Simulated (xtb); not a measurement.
C6H7, charge +1, singlet, from a rough starting geometry (a state made from the parent by changing its charge); GFN2-xTB run with xtb 6.7.1.

The xtb input:
```
$ xtb mol.xyz --gfn 2 --chrg 1 --opt vtight --json

# file mol.xyz
13

C     -0.74534019    -1.17457904     0.03687973
C      0.59139146    -1.29152054     0.29962752
C      1.43344184    -0.20628163     0.19434924
C      0.99397339     1.10749823    -0.00568607
C     -0.35819273     1.27674153    -0.20175879
C     -1.25383463     0.16495016    -0.15312299
H     -1.34276486    -2.00684572     0.12332133
H      1.02477369    -2.24274878     0.39509632
H      2.52735733    -0.29897408     0.26029031
H      1.65984826     1.95782422    -0.10145978
H     -0.76839754     2.27887482    -0.33371639
H     -2.09547339     0.33024196     0.58562754
H     -1.88811591     0.11726928    -1.11589197
```

It wrote (shortened):

```
   ID    Z sym.   atoms
    1    6 C      1-6
    2    1 H      7-13

           -------------------------------------------------
          |                Calculation Setup                |
           -------------------------------------------------

           -------------------------------------------------
          |                 G F N 2 - x T B                 |
           -------------------------------------------------

          ...................................................
          :                      SETUP                      :
          :.................................................:
          :  # basis functions                  31          :
          :  # atomic orbitals                  31          :
          :  # shells                           19          :
          :  # electrons                        30          :
          :  max. iterations                   250          :
          :  Hamiltonian                  GFN2-xTB          :
          :  restarted?                      false          :
          :  GBSA solvation                  false          :
          :  PC potential                    false          :
          :  electronic temp.          300.0000000     K    :
          :  accuracy                    1.0000000          :
          :  -> integral cutoff          0.2500000E+02      :
          :  -> integral neglect         0.1000000E-07      :
          :  -> SCF convergence          0.1000000E-05 Eh   :
          :  -> wf. convergence          0.1000000E-03 e    :
          :  Broyden damping             0.4000000          :
          :  net charge                          1          :
          :  unpaired electrons                  0          :
          ...................................................

 iter      E             dE          RMSdq      gap      omega  full diag
   1    -16.2044841 -0.162045E+02  0.541E+00    2.99       0.0  T
   2    -16.2180686 -0.135845E-01  0.324E+00    2.79       1.0  T
   3    -16.2025530  0.155155E-01  0.158E+00    2.93       1.0  T
   4    -16.2221098 -0.195568E-01  0.267E-01    2.70       1.0  T
   5    -16.2227453 -0.635495E-03  0.119E-01    2.73       1.0  T
   6    -16.2228917 -0.146334E-03  0.385E-02    2.74       1.0  T
   7    -16.2228922 -0.488082E-06  0.139E-02    2.74       2.0  T
   8    -16.2228935 -0.138717E-05  0.557E-03    2.74       5.0  T
   9    -16.2228936 -0.897863E-07  0.250E-03    2.74      11.1  T
  10    -16.2228937 -0.809855E-07  0.698E-04    2.74      39.7  T
  11    -16.2228937 -0.319227E-08  0.207E-04    2.74     134.0  T

   *** convergence criteria satisfied after 11 iterations ***

         :::::::::::::::::::::::::::::::::::::::::::::::::::::
         ::                     SUMMARY                     ::
         :::::::::::::::::::::::::::::::::::::::::::::::::::::
         :: total energy             -15.907991170050 Eh    ::
         :: gradient norm              0.103028675191 Eh/a0 ::
         :: HOMO-LUMO gap              2.739315302288 eV    ::
         ::.................................................::
         :: SCC energy               -16.222884060742 Eh    ::
         :: -> isotropic ES            0.097671457134 Eh    ::
         :: -> anisotropic ES         -0.019184331840 Eh    ::
         :: -> anisotropic XC          0.016429627597 Eh    ::
         :: -> dispersion             -0.007137809854 Eh    ::
         :: repulsion energy           0.314892890692 Eh    ::
         :: add. restraining           0.000000000000 Eh    ::
         :: total charge               1.000000000000 e     ::
         :::::::::::::::::::::::::::::::::::::::::::::::::::::

      -----------------------------------------------------------
     |                   =====================                   |
     |                        A N C O P T                        |
     |                   =====================                   |
[...]
 * total energy  :   -15.9079912 Eh     change       -0.1785736E-09 Eh
 * total energy  :   -15.9171056 Eh     change       -0.9114477E-02 Eh
 * total energy  :   -15.9182846 Eh     change       -0.1178978E-02 Eh
 * total energy  :   -15.9183984 Eh     change       -0.1137826E-03 Eh
 * total energy  :   -15.9184160 Eh     change       -0.1754533E-04 Eh
 * total energy  :   -15.9184194 Eh     change       -0.3438170E-05 Eh
 * total energy  :   -15.9184203 Eh     change       -0.8649047E-06 Eh
 * total energy  :   -15.9184205 Eh     change       -0.2342329E-06 Eh
 * total energy  :   -15.9184206 Eh     change       -0.1356493E-06 Eh
 * total energy  :   -15.9184207 Eh     change       -0.4058363E-07 Eh
   *** GEOMETRY OPTIMIZATION CONVERGED AFTER 10 ITERATIONS ***
         :: total energy             -15.918420667313 Eh    ::
[...]
        19                         -0.0942207              -2.5639
        20                         -0.0691077              -1.8805
        21                         -0.0549234              -1.4945
        22                         -0.0435239              -1.1843
        23                         -0.0265610              -0.7228
        24                         -0.0230598              -0.6275
        25                         -0.0203770              -0.5545
        26                          0.1046670               2.8481
       ...                                ...                  ...
        31                          0.4027604              10.9597
      -------------------------------------------------------------
                  HL-Gap            0.1007584 Eh            2.7418 eV
             Fermi-level           -0.5776804 Eh          -15.7195 eV

     #   Z          covCN         q      C6AA      α(0)
     1   6 C        2.908     0.032    27.286     8.565
     2   6 C        2.903    -0.001    28.054     8.685
     3   6 C        2.921     0.045    26.981     8.518
     4   6 C        2.903    -0.001    28.055     8.685
     5   6 C        2.908     0.032    27.286     8.565
     6   6 C        3.817    -0.071    21.849     6.653
     7   1 H        0.926     0.116     1.647     2.007
     8   1 H        0.926     0.113     1.669     2.020
     9   1 H        0.925     0.121     1.605     1.981
    10   1 H        0.926     0.113     1.669     2.020
    11   1 H        0.926     0.116     1.647     2.007
    12   1 H        0.923     0.192     1.138     1.668
    13   1 H        0.923     0.192     1.138     1.668

 Mol. C6AA /au·bohr⁶  :       1554.655326
 Mol. C8AA /au·bohr⁸  :      38339.673109
 Mol. α(0) /au        :         63.042415

Wiberg/Mayer (AO) data.
largest (>0.10) Wiberg bond orders for each atom

 ---------------------------------------------------------------------------
     #   Z sym  total        # sym  WBO       # sym  WBO       # sym  WBO
 ---------------------------------------------------------------------------
     1   6 C    3.952 --     2 C    1.554     6 C    1.139     7 H    0.959
     2   6 C    3.979 --     1 C    1.554     3 C    1.368     8 H    0.957
     3   6 C    3.936 --     4 C    1.368     2 C    1.368     9 H    0.959
     4   6 C    3.979 --     5 C    1.554     3 C    1.368    10 H    0.957
     5   6 C    3.952 --     4 C    1.554     6 C    1.139    11 H    0.959
     6   6 C    3.999 --     5 C    1.139     1 C    1.139    12 H    0.823
                            13 H    0.823
     7   1 H    0.987 --     1 C    0.959
     8   1 H    0.987 --     2 C    0.957
     9   1 H    0.985 --     3 C    0.959
    10   1 H    0.987 --     4 C    0.957
    11   1 H    0.987 --     5 C    0.959
    12   1 H    0.963 --     6 C    0.823
    13   1 H    0.963 --     6 C    0.823
 ---------------------------------------------------------------------------

Topologies differ in total number of bonds
Writing topology from bond orders to xtbtopo.mol

molecular dipole:
                 x           y           z       tot (Debye)
 q only:       -0.536       0.065      -0.065
   full:       -0.602       0.073      -0.073       1.553
molecular quadrupole (traceless):
                xx          xy          yy          xz          yz          zz
 q only:        6.348      -0.424       1.851       1.654      -1.375      -8.198
  q+dip:        8.318      -0.531       2.584       2.182      -1.841     -10.901
   full:        6.646      -0.538       1.338       1.676      -1.293      -7.985

optimized geometry written to: xtbopt.xyz

           -------------------------------------------------
          | TOTAL ENERGY              -15.918420667313 Eh   |
          | GRADIENT NORM               0.000051855610 Eh/α |
          | HOMO-LUMO GAP               2.741775981861 eV   |
           -------------------------------------------------

normal termination of xtb
```
